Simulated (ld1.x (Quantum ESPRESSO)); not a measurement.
A failed generation for At

Input:

```
&input
   title='At', zed=85., rel=1, dft='PBE', iswitch=3,
   config='[Xe] 4f14 5d10 6s1.75 6p5.25',
   nld=2, rlderiv=2.15, eminld=-3.0, emaxld=5.0, deld=0.02
 /
 &inputp
   pseudotype=2, tm=.true., lloc=0,
   nlcc=.false.,
   file_pseudopw='At.UPF', file_wfcaegen='ae.wfc', file_wfcncgen='nc.wfc', file_beta='beta', file_chi='chi'
 /
2
6P  2  1   5.25   0.00  1.95  1.95  0.0
6S  1  0   1.75   0.00  1.06  1.06  0.0
 &test
   configts(1)='6s1.75 6p5.25'
 /
```

```bash
ld1.x < At.in > At.out
```

End of the output:

```
     s(6P/6P) =  1.000000  <r> =   2.6205  <r2> =    7.8962  r(max) =   2.1594

     ------------------------ End of All-electron run ------------------------

     Computing logarithmic derivative in   2.14603

       Warning: n=2, l=1 expected 0 nodes, found 1
       Setting wfc to zero for this iteration
       (This warning will only be printed once per wavefunction)

 %%%%%%%%%%%%%%%%%%%%%%%%%%%%%%%%%%%%%%%%%%%%%%%%%%%%%%%%%%%%%%%%%%%%%%%%%%%%%%
     Error in routine run_pseudo (1):
     Errors in PS-KS equation
 %%%%%%%%%%%%%%%%%%%%%%%%%%%%%%%%%%%%%%%%%%%%%%%%%%%%%%%%%%%%%%%%%%%%%%%%%%%%%%

     stopping ...
```

Problem. Why did it fail, and what change makes it run?

Solution. The run stopped because the pseudo-atom solver did not find the valence states with the expected number of nodes, which is the usual sign of a ghost state. A run that differs only in the following succeeds: wave 6s (bound): rc 1.06 bohr becomes 6s (bound): rc 1.75 bohr. Other answers can fit too; this one was computed.

Of two timed runs behind this (1 unconverged or failed), the shorter lasted 0.44 s of wall time and the longer 2.4 s, on one thread (processor not recorded). The version of Quantum ESPRESSO was 7.5.
